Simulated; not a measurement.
`N[SiH2][TeH]` + `CCO` → `CCO[SiH2]N` + H₂Te  (ligand exchange at the Si–Te bond)

Program: an electronic-structure code. Geometries: PBE0-D4/def2-TZVP. ΔE: electronic, gas phase. CBS: MP2 limit from def2 TZ/QZ plus the TZ coupled-cluster correction, frozen cores. Functionals use def2-TZVPP. Elements past krypton have def2 core potentials. For Te outer-core shells are correlated without core-valence functions, which leaves a few kJ/mol of doubt a bond. Each species was taken in one conformer, which may not be the lowest.

`N[SiH2][TeH]`:

Z-matrix (Å, degrees):
```
Si
Te 1 2.513
N 1 1.714 2 118.0
H 1 1.483 2 102.2 3 -120.1
H 1 1.482 2 108.8 3 121.4
H 2 1.658 1 91.9 3 -68.0
H 3 1.008 1 118.5 2 81.9
H 3 1.008 1 119.5 2 -57.9
```

`CCO`:

Z-matrix (Å, degrees):
```
C
C 1 1.513
H 1 1.092 2 110.6
H 1 1.093 2 110.8 3 120.4
H 1 1.095 2 111.1 3 -120.1
O 2 1.413 1 112.9 3 56.8
H 2 1.099 1 110.2 3 -178.8
H 2 1.093 1 110.3 3 -60.9
H 6 0.961 2 108.2 1 58.8
```

`CCO[SiH2]N`:

Z-matrix (Å, degrees):
```
C
C 1 1.509
H 1 1.093 2 110.5
H 1 1.092 2 110.4 3 -120.1
H 1 1.092 2 110.5 3 120.2
O 2 1.413 1 109.5 3 179.7
H 2 1.098 1 110.2 3 58.8
H 2 1.099 1 110.1 3 -59.2
Si 6 1.645 2 123.0 1 173.2
N 9 1.706 6 116.7 2 63.2
H 9 1.488 6 109.0 2 -55.5
H 9 1.479 6 103.3 2 -176.5
H 10 1.006 9 123.0 6 68.3
H 10 1.005 9 122.1 6 -91.7
```

H₂Te:

Z-matrix (Å, degrees):
```
Te
H 1 1.656
H 1 1.656 2 90.4
```

CCSD(T)/CBS gives -10.5 kcal/mol.

Problem. Another level gave -11.7 kcal/mol. Which?
A. ωB97X-V/def2-TZVPP
B. CCSD/def2-TZVPP
C. PBE0/def2-TZVPP
D. r2SCAN/def2-TZVPP

Solution. A. ωB97X-V -11.7, r2SCAN -10.0, PBE0 -8.0, CCSD/def2-TZVPP -12.7 kcal/mol.

Largest T1 diagnostic among the species: 0.011.

From PBE to PBE0 (25 % exact exchange), in def2-TZVPP and without D4, ΔE moves by −0.9 kcal/mol. In def2-TZVPP, CCSD(T) changes the Hartree–Fock value by +2.4 kcal/mol (the triples alone add +0.6 kcal/mol) and MP2 changes it by +3.6 kcal/mol.

CCSD(T)/CBS has its own doubt, a few kJ/mol and more with outer-core shells, so smaller differences from it don't rank the levels.

Wall-clock times of runs on species here (3 to 14 atoms): PBE0-D4/def2-TZVPP single point (4 runs), 0.25 to 4 s each on 2 to 4 threads; wB97X-V/def2-TZVPP single point (4 runs), 0.75 to 11 s each on 2 to 4 threads; PBE0-D4/def2-TZVP relaxation (4 runs), 1.4 to 77 s each on 2 to 4 threads; CCSD(T)/def2-TZVPP single point (4 runs), 0.75 s to 6.5 min each on 2 to 4 threads; PBE0-D4/def2-TZVP vibrational analysis (3 runs), 1.5 to 91 s each on 2 threads. They ran on Arm Neoverse V1 or Arm Neoverse V2 (where recorded). Some hosts were shared, and the program was a development build.
